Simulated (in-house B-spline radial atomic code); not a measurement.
Successive ionisation energies of copernicium; each step leads to the configuration of the next row (after the last: [Kr] 4d10 4f4). NIST's values go from ground level to ground level; the uncertainty of those that are theory runs from under 0.1 % in few-electron ions to several per cent in heavy many-electron ones. Computed with a B-spline radial code for spherical atoms: non-relativistic Hartree-Fock, average of the configuration, point nuclei.

For ions that NIST doesn't list, the configuration is carried over from the isoelectronic series.

This level leaves out relativity, spin-orbit splitting included, which matters for heavy ions.

```csv
ion,configuration,ionisation energy (eV),highest orbital,largest mean radius (bohr)
Cn43+,[Xe] 4f14 5d1,1595.7,5d,0.51798
Cn44+,[Xe] 4f14,1796.2,5p,0.50909
Cn45+,[Kr] 4d10 4f14 5s2 5p5,1841.1,5p,0.5066
Cn46+,[Kr] 4d10 4f14 5s2 5p4,?,?,?
Cn47+,[Kr] 4d10 4f14 5s2 5p3,1931.7,5p,0.50227
Cn48+,[Kr] 4d10 4f14 5s2 5p2,1977.4,5p,0.50014
Cn49+,[Kr] 4d10 4f14 5s2 5p1,2023.4,5p,0.49803
Cn50+,[Kr] 4d10 4f14 5s2,2147.7,5s,0.49355
Cn51+,[Kr] 4d10 4f14 5s1,2196.7,5s,0.49135
Cn52+,[Kr] 4d10 4f14,3100.7,4f,0.27699
Cn53+,[Kr] 4d10 4f13,?,?,?
Cn54+,[Kr] 4d10 4f12,3286.3,4f,0.27496
Cn55+,[Kr] 4d10 4f11,3380.5,4f,0.27395
Cn56+,[Kr] 4d10 4f10,?,?,?
Cn57+,[Kr] 4d10 4f9,3572.0,4f,0.27193
Cn58+,[Kr] 4d10 4f8,3669.3,4f,0.27093
Cn59+,[Kr] 4d10 4f7,3767.4,4f,0.26993
Cn60+,[Kr] 4d10 4f6,3866.6,4f,0.26892
Cn61+,[Kr] 4d10 4f5,3966.7,4f,0.26793
```

(1) Fill in the row of Cn46+.

(2) Fill in the row of Cn53+.

(3) Fill in the row of Cn56+.

Answers

(1) ionisation energy (eV): 1886.2; highest orbital: 5p; largest mean radius (bohr): 0.50442.

(2) ionisation energy (eV): 3193.0; highest orbital: 4f; largest mean radius (bohr): 0.27598.

(3) ionisation energy (eV): 3475.8; highest orbital: 4f; largest mean radius (bohr): 0.27294.

Timing: 20 timed runs behind this needed 0.05 to 0.18 s of wall time each (median 0.09 s), on one thread (processor not recorded).
